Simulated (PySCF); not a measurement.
**Assignment exercise: C₄H₁₃FOSi₃**

Molfile (atoms numbered from 1):
```
C4H13FOSi3
     RDKit          3D

 22 21  0  0  0  0  0  0  0  0999 V2000
   -2.2888    1.5826   -0.1561 C   0  0  0  0  0  0  0  0  0  0  0  0
   -1.4846    0.9990   -1.1374 O   0  0  0  0  0  0  0  0  0  0  0  0
   -1.2227   -0.5768   -1.4366 Si  0  0  0  0  0  4  0  0  0  0  0  0
   -0.4308   -1.4307    0.0636 C   0  0  0  0  0  0  0  0  0  0  0  0
   -1.1661   -1.7208    1.1208 C   0  0  0  0  0  0  0  0  0  0  0  0
   -2.4988   -1.4620    1.1789 F   0  0  0  0  0  0  0  0  0  0  0  0
    1.4223   -1.7930    0.1030 Si  0  0  0  0  0  4  0  0  0  0  0  0
    2.6525    0.1705    0.0403 Si  0  0  0  0  0  4  0  0  0  0  0  0
    1.5873    1.6791    0.4898 C   0  0  0  0  0  0  0  0  0  0  0  0
   -2.0110    1.2311    0.8404 H   0  0  0  0  0  0  0  0  0  0  0  0
   -2.1504    2.6637   -0.2058 H   0  0  0  0  0  0  0  0  0  0  0  0
   -3.3409    1.3447   -0.3261 H   0  0  0  0  0  0  0  0  0  0  0  0
   -2.4551   -1.2862   -1.7850 H   0  0  0  0  0  0  0  0  0  0  0  0
   -0.2587   -0.4325   -2.5172 H   0  0  0  0  0  0  0  0  0  0  0  0
   -0.8369   -2.1820    2.0431 H   0  0  0  0  0  0  0  0  0  0  0  0
    1.6693   -2.6207    1.2967 H   0  0  0  0  0  0  0  0  0  0  0  0
    1.6751   -2.6718   -1.0488 H   0  0  0  0  0  0  0  0  0  0  0  0
    3.7919    0.1355    0.9749 H   0  0  0  0  0  0  0  0  0  0  0  0
    3.2429    0.4172   -1.2848 H   0  0  0  0  0  0  0  0  0  0  0  0
    2.1517    2.6047    0.4191 H   0  0  0  0  0  0  0  0  0  0  0  0
    1.2057    1.6064    1.5052 H   0  0  0  0  0  0  0  0  0  0  0  0
    0.7356    1.7612   -0.1789 H   0  0  0  0  0  0  0  0  0  0  0  0
  1  2  1  0
  2  3  1  0
  3  4  1  0
  4  5  2  0
  5  6  1  0
  4  7  1  0
  7  8  1  0
  8  9  1  0
  1 10  1  0
  1 11  1  0
  1 12  1  0
  3 13  1  0
  3 14  1  0
  5 15  1  0
  7 16  1  0
  7 17  1  0
  8 18  1  0
  8 19  1  0
  9 20  1  0
  9 21  1  0
  9 22  1  0
M  END
```

Method: shieldings: GIAO PBE0/pcSseg-1, structure optimised with GFN2-xTB, in PySCF 2.14 (one averaged value for each set of equivalent atoms, non-relativistic Hamiltonian, one conformer, no solvent model).

Shifts are taken against calculated references (same method and geometry level): $^{13}$C and $^{1}$H vs TMS.

Question: Assign these signals to the numbered atoms. $^{13}$C{$^{1}$H} NMR (computed): δ 169.5, 107.6, 53.7, -9.7.

Answer: 
```tsv
δ (ppm)	atoms	environment	reason
169.5	C5	alkene CH	–
107.6	C4	fully substituted alkene carbon	the olefinic region
53.7	C1	methyl carbon bonded to O	deshielded by the electronegative neighbour
-9.7	C9	methyl carbon bonded to Si	an electropositive neighbour leaves it electron-rich and shielded
```

Question: Assign these signals to the numbered atoms. $^{1}$H NMR (600 MHz, computed): δ 7.20 (m, 1H), 5.13 (s, 2H), 4.25 (t, 2H), 3.98 (m, 2H), 3.75 (s, 3H), 0.33 (t, 3H).

Answer: 
```tsv
δ (ppm)	atoms	environment	reason
7.20	H15	hydrogen on an alkene CH	a vinylic proton, deshielded by the sp2 carbon and the C=C anisotropy
5.13	H13/H14	hydrogen on a silicon bonded to C, O	–
4.25	H16/H17	hydrogen on a silicon bonded to C, Si	–
3.98	H18/H19	hydrogen on a silicon bonded to C, Si	–
3.75	H10/H11/H12	hydrogen on a methyl carbon bonded to O	its carbon carries O, hence the downfield position
0.33	H20/H21/H22	hydrogen on a methyl carbon bonded to Si	an electropositive neighbour shields it, as in TMS itself
```

Splittings by $^{19}$F in the carbon and heteronuclear signals aren't shown, as no couplings were computed. Shifts are as computed. Against solution values, carbons near 30 ppm lie about +3 ppm off and those near 130 ppm about +5 ppm. Of 1211 compounds with measured shifts, 218 miss one by over three times the rms of a fit or turn the order of signals round; such compounds aren't used in these exercises. Multiplicities follow the n + 1 count of equivalent neighbours, as no J values were calculated; m marks all less simple cases, F and P coupling included.

Timing: the PBE0/pcSseg-1 NMR shielding run behind this (22 atoms in its input) took 76 s on one thread of Arm Neoverse V1, with a peak memory of 1.1 GiB. The host was shared with other jobs, which can slow a run.
